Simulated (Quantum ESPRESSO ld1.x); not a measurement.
Input file for ld1.x (Quantum ESPRESSO 7.5):

```
 &input
    atom='Np',
    iswitch=1,
    rel=2,
    dft='PZ',
    config='[Ne] 3s2 3p4',
    rel_dist='average',
    verbosity='high',
    lsmall=.true.,
    prefix='ld1',
    max_out_wfc=37,
    file_charge='ld1.rho',
 /
```

Command: `OMP_NUM_THREADS=1 ld1.x < ld1.in > ld1.out`

Output:

```
     Program LD1 v.7.5 starts

     --------------------------- All-electron run ----------------------------

     dirac relativistic calculation

     atomic number is 93.00
     dft =PZ   lsd =0 sic =0 latt =0  beta=0.20 tr2=1.0E-14
     Exchange-correlation= PZ
                           (   1   1   0   0   0   0   0)
     mesh =2143 r(mesh) =  99.82319 a.u. xmin = -8.00 dx = 0.00800
     1 Ry =  13.60569312 eV, c = 137.03599908

     n l j   nl                  e(Ry)          e(Ha)          e(eV)
     Spin orbit split results
     1 0 0.5 1S 1( 2.00)   -9259.022907416   -4629.511453708-125975.4242971
     2 0 0.5 2S 1( 2.00)   -2142.201983208   -1071.100991604 -29146.1427910
     2 1 0.5 2P 1( 2.00)   -2090.212226810   -1045.106113405 -28438.7861199
     2 1 1.5 2P 1( 4.00)   -1787.583311755    -893.791655878 -24321.3099715
     3 0 0.5 3S 1( 2.00)    -853.231559995    -426.615779998 -11608.8067681
     3 1 0.5 3P 1( 1.33)    -834.103595595    -417.051797798 -11348.5575545
     3 1 1.5 3P 1( 2.67)    -752.394900627    -376.197450313 -10236.8541252
     Averaged results
     1 0     1S 1( 2.00)   -9259.022907416   -4629.511453708-125975.4242971
     2 0     2S 1( 2.00)   -2142.201983208   -1071.100991604 -29146.1427910
     2 1     2P 1( 6.00)   -1888.459616774    -944.229808387 -25693.8020210
     3 0     3S 1( 2.00)    -853.231559995    -426.615779998 -11608.8067681
     3 1     3P 1( 4.00)    -779.631132283    -389.815566141 -10607.4219350

     final scf error:  9.6E-15 reached in  12 iterations

     Etot =  -42338.167361 Ry,  -21169.083680 Ha, -576040.112498 eV

     Ekin =   55099.614132 Ry,   27549.807066 Ha,  749668.441072 eV
     Encl = -100527.977944 Ry,  -50263.988972 Ha,-1367752.818175 eV
     Eh   =    3523.047290 Ry,    1761.523645 Ha,   47933.500284 eV
     Exc  =    -432.850839 Ry,    -216.425419 Ha,   -5889.235680 eV

     normalization and overlap integrals

     s(1S/1S) =  1.000000  <r> =   0.0134  <r2> =    0.0003  r(max) =   0.0079
     LC norm =  0.86908860 + SC norm =  0.13091140 =  1.00000000
     s(1S/2S) = -0.000000
     s(1S/3S) = -0.000000
     s(2S/2S) =  1.000000  <r> =   0.0551  <r2> =    0.0037  r(max) =   0.0472
     LC norm =  0.96859467 + SC norm =  0.03140533 =  1.00000000
     s(2S/3S) =  0.000000
     s(2P/2P) =  1.000000  <r> =   0.0445  <r2> =    0.0025  r(max) =   0.0343
     LC norm =  0.96860857 + SC norm =  0.03139143 =  1.00000000
     s(2P/3P) =  0.000000
     s(2P/2P) =  1.000000  <r> =   0.0546  <r2> =    0.0036  r(max) =   0.0429
     LC norm =  0.97339182 + SC norm =  0.02660818 =  1.00000000
     s(2P/3P) =  0.000000
     s(3S/3S) =  1.000000  <r> =   0.1359  <r2> =    0.0212  r(max) =   0.1294
     LC norm =  0.98773496 + SC norm =  0.01226504 =  1.00000000
     s(3P/3P) =  1.000000  <r> =   0.1265  <r2> =    0.0187  r(max) =   0.1195
     LC norm =  0.98783588 + SC norm =  0.01216412 =  1.00000000
     s(3P/3P) =  1.000000  <r> =   0.1418  <r2> =    0.0233  r(max) =   0.1347
     LC norm =  0.98912689 + SC norm =  0.01087311 =  1.00000000

     LC charge = 15.43640707 + SC charge =  0.56359293 = 16.00000000

     ------------------------ End of All-electron run ------------------------
```

Run on one thread of a shared host, so times are rough (Intel(R) Xeon(R) Processor @ 2.60GHz): 0.51 s of CPU time, 0.68 s wall, 12 iterations on 2143 mesh points.
